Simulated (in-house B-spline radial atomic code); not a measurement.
Response and correlation of No XLI (No40+)

Closed shell [Kr] 4d10 4f14 5s2. Computed with an all-electron radial atomic-structure program (B-spline basis): Dirac-Hartree-Fock, relativistic RPA (time-dependent Dirac-Hartree-Fock) for the response and second-order many-body perturbation theory for correlation, no-pair Dirac-Coulomb Hamiltonian, finite nucleus.

Command:
```bash
python run_mb.py task.json out
```
Settings (nuclear radius in fm, box in bohr, cutoff in hartree):
```
basis_form          2
Z                   102
core_configuration  [Kr] 4d10 4f14 5s2
rms_radius          5.89892
mass_number         259
speed_of_light      137.036
box_radius          2.307
lmax                7
intervals           55
virtual_cutoff      260100.0
```

Cost of the run: 8.3 s on 1 thread of AMD EPYC 9R45, on a shared host.

| multipole (bohr³, bohr⁵, bohr⁷) | uncoupled | coupled RPA |
| --- | --- | --- |
| dipole | 0.062641 | 0.061817 |
| quadrupole | 0.0069266 | 0.0072042 |
| octupole | 0.0015158 | ? |

(1) What is the coupled octupole polarisability?

(2) Which subshells carry the dipole polarisability?

(3) What does the dipole shielding factor come to?

Dipole polarisability at imaginary frequency:

| u (Eh) | α(iu) (bohr³) |
| --- | --- |
| 0 | 0.06182 |
| 13.1 | 0.02197 |
| 39.4 | 0.009343 |
| 78.8 | 0.004162 |
| 131 | 0.00197 |
| 263 | 0.0006185 |
| 525 | 0.0001779 |
| 1310 | 3.099e-05 |

(4) What dispersion coefficients follow for two such ions (the dispersion part alone)?

Lowest J = 1 odd-parity excitations:

```csv
energy (eV),oscillator strength,leading channel,weight
84.785,0.228,5s1/2 → p1/2,0.996
239.68,1.83,5s1/2 → p3/2,0.995
665.62,0.0574,4f5/2 → d3/2,0.786
673.85,0.729,4f7/2 → d5/2,0.781
691.88,0.0386,4f5/2 → d5/2,0.982
704.23,0.195,5s1/2 → p1/2,0.999
775.49,0.0376,5s1/2 → p3/2,0.999
875.41,0.411,4d3/2 → p1/2,0.997
```

Second-order correlation energy by the highest angular momentum of the excited pair (hartree): s -0.04505, p -0.3423, d -0.7219, f -1.225, g -1.273, h -0.4493, i -0.2095, k -0.1054.

(5) What is the second-order correlation energy at the partial-wave limit?

Answers

(1) 0.0015884 atomic units, +5 % against the uncoupled value.

(2) 5s1/2 82.9 %, 4f7/2 7.4 %, 4f5/2 5.4 %.

(3) The dipole shielding factor is 0.603, against the exact N/Z = 62/102 = 0.608 of the non-relativistic theorem.

(4) C6 = (3/π)∫α(iu)²du = 0.02668 hartree·bohr⁶ and C8 = 0.02232 hartree·bohr⁸.

(5) The listed waves sum to -4.3716 hartree; extrapolating the increments as (l + 1/2)⁻⁴ gives -4.587 hartree, -2.01 eV per electron.
